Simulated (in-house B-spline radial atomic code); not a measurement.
Ionisation energies along the 16-electron series, configuration [Ne] 3s2 3p4, as differences of self-consistent energies. Dirac energy differences include first-order Breit, QED and recoil terms. NIST's values go from ground level to ground level; the uncertainty of those that are theory runs from under 0.1 % in few-electron ions to several per cent in heavy many-electron ones. Computed with an all-electron radial atomic-structure program (B-spline basis): Dirac-Hartree-Fock, average of the configuration, finite nuclei.

```tsv
ion	configuration after	ionisation energy (eV)	IE/(q+1)² (eV)	Breit and QED recoil part (eV)	tabulated value (eV)	tabulated kind	computed minus tabulated (eV)
Rn70+	[Ne] 3s2 3p3	8810.4	1.7477	-13.6	8570	tabulated theory	240
Fr71+	[Ne] 3s2 3p3	?	?	?	?	tabulated theory	?
Ra72+	[Ne] 3s2 3p3	9319.5	1.7488	-14.843	9040	tabulated theory	280
Ac73+	[Ne] 3s2 3p3	9580.5	1.7495	-15.498	9290	tabulated theory	290
Th74+	[Ne] 3s2 3p3	9845.8	1.7504	-16.176	9540	tabulated theory	306
Pa75+	[Ne] 3s2 3p3	?	?	?	?	tabulated theory	?
U76+	[Ne] 3s2 3p3	10389.5	1.7523	-17.603	10040	tabulated theory	350
Np77+	[Ne] 3s2 3p3	10668.1	1.7535	-18.354	10300	tabulated theory	368
Pu78+	[Ne] 3s2 3p3	10951.3	1.7547	-19.131	10570	tabulated theory	381
Am79+	[Ne] 3s2 3p3	?	?	?	?	tabulated theory	?
Cm80+	[Ne] 3s2 3p3	11531.5	1.7576	-20.767	11100	tabulated theory	431
```

**Question.** Fill in the row of Fr71+.

**Answer.** ionisation energy (eV): 9062.8; IE/(q+1)² (eV): 1.7482; Breit and QED recoil part (eV): -14.211; tabulated value (eV): 8800; computed minus tabulated (eV): 263.

**Question.** Fill in the row of Pa75+.

**Answer.** ionisation energy (eV): 10115.4; IE/(q+1)² (eV): 1.7513; Breit and QED recoil part (eV): -16.877; tabulated value (eV): 9790; computed minus tabulated (eV): 325.

**Question.** Fill in the row of Am79+.

**Answer.** ionisation energy (eV): 11239.0; IE/(q+1)² (eV): 1.7561; Breit and QED recoil part (eV): -19.935; tabulated value (eV): 10830; computed minus tabulated (eV): 409.

Where a p, d or f electron is removed, the computed value is a mean over both j, so part of the spin-orbit splitting enters the gap to the tabulated one, beside averaging over terms, missing correlation and the tabulated value's own uncertainty.

Time and hardware: 22 timed runs behind this took 0.25 to 0.76 s of wall time each (median 0.42 s), on one thread (processor not recorded).
